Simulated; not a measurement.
Someone meant to run WB97X/3-21G on rubidium atom (Rb), doublet (all electrons, no relativity).

The input:
Input:
```yaml
crystal:
  periodic: [false, false, false]
  atoms:
    - {symbol: Rb, position_ang: [0.00000000, 0.00000000, 0.00000000]}
basis:
  gaussian:
    orbitals: 3-21G.json
hamiltonian:
  xc: {name: wB97X}
magnetization: {spin_polarized: true, initial_magnetization: 1}
total_charge: 0.5
```
The basis file holds 3-21G in the JSON format of the Basis Set Exchange.

Output, abridged:

```
Error: invalid value for `total_charge`: a molecule in open space takes a whole number
```

Q: Diagnose this run.

A: The charge isn't a whole number. The program stops before any SCF cycle: `Error: invalid value for 'total_charge': a molecule in open space takes a whole number`. Mend: a whole number.
```diff
 magnetization: {spin_polarized: true, initial_magnetization: 1}
-total_charge: 0.5
```
The mended run converges to -2926.50009 Eh.
